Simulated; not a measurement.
Calculated with an electronic-structure code (gas phase, PBE0-D4/def2-TZVP geometries, no zero-point term in ΔE). CCSD(T)/CBS adds triple-zeta CCSD(T) − MP2 to the extrapolated MP2 energy (def2 sets, frozen cores). This one scheme is used for every species. DFT in def2-TZVPP. One conformer a species, not always the lowest. Close contacts that the SMILES don't draw, and that count in the energies: O···B 1.66 Å in `BC(O)O`.

Consider the substitution at a C–B bond: `BC(O)O` + `BS` → `BSC(O)O` + BH₃.

`BC(O)O`:

Z-matrix (Å, degrees):
```
B
O 1 1.660
C 1 1.545 2 58.4
H 1 1.198 2 110.9 3 -111.3
H 1 1.193 2 109.5 3 112.4
H 2 0.964 1 109.3 3 100.8
O 3 1.348 1 121.9 2 99.2
H 3 1.091 1 122.3 2 -93.8
H 7 0.963 3 110.7 1 -158.6
```

`BS`:

```xyz
5

B     0.117   -0.354    0.444
S     0.392    0.320   -1.164
H     0.876   -1.208    0.785
H    -0.774    0.029    1.134
H    -0.612    1.213   -1.198
```

`BSC(O)O`:

```xyz
10

B    -1.025   -1.725    0.192
S    -0.965   -0.061    0.739
C     0.421    0.675   -0.283
O     1.428    1.123    0.561
O    -0.005    1.724   -1.044
H    -0.271   -2.113   -0.650
H    -1.837   -2.434    0.700
H     0.743   -0.121   -0.960
H     1.623    0.441    1.211
H    -0.111    2.490   -0.467
```

BH₃:

```xyz
4

B     0.000    0.000    0.000
H    -0.198   -0.991   -0.635
H    -0.918    0.676    0.353
H     1.116    0.315    0.282
```

CCSD(T)/CBS gives +37.5 kJ/mol.

Q: Another level gave +40.9 kJ/mol. Which?
A. r2SCAN-D4/def2-TZVPP
B. PBE/def2-TZVPP
C. MP2/def2-TZVPP
D. SCS-MP2/def2-TZVPP

A: C. MP2/def2-TZVPP 40.9, SCS-MP2/def2-TZVPP 36.8, r2SCAN-D4 45.6, PBE 54.7 kJ/mol.

Largest T1 diagnostic among the species: 0.015.

The D4 term adds −5.3 kJ/mol with B3LYP and −3.0 kJ/mol with PBE0; it sums over pairs of atoms, weighted by their polarisabilities, and B3LYP, whose exchange is more repulsive, gets the larger term. In def2-TZVPP, CCSD(T) changes the Hartree–Fock value by +30.8 kJ/mol (the triples alone add +2.7 kJ/mol) and MP2 changes it by +30.5 kJ/mol.

B3LYP here is the variant with VWN-RPA as its local correlation; programs differ in this.

CCSD(T)/CBS has its own doubt, a few kJ/mol and more with outer-core shells, so smaller differences from it don't rank the levels.

Wall-clock times of runs on species here (4 to 10 atoms): PBE0-D4/def2-TZVPP single point (4 runs), 0.45 to 2.7 s each on 2 to 4 threads; r2SCAN-D4/def2-TZVPP single point (4 runs), 0.9 to 5.5 s each on 2 to 4 threads; PBE0-D4/def2-TZVP vibrational analysis (3 runs), 3.5 to 98 s each on 2 threads; PBE0-D4/def2-TZVP relaxation (4 runs), 2 to 33 s each on 2 to 4 threads; CCSD(T)/def2-TZVPP single point (4 runs), 0.85 s to 2 min each on 2 to 4 threads. They ran on AMD EPYC 7R13 or Arm Neoverse V1 (where recorded). Some hosts were shared with other jobs. The program was a development build.
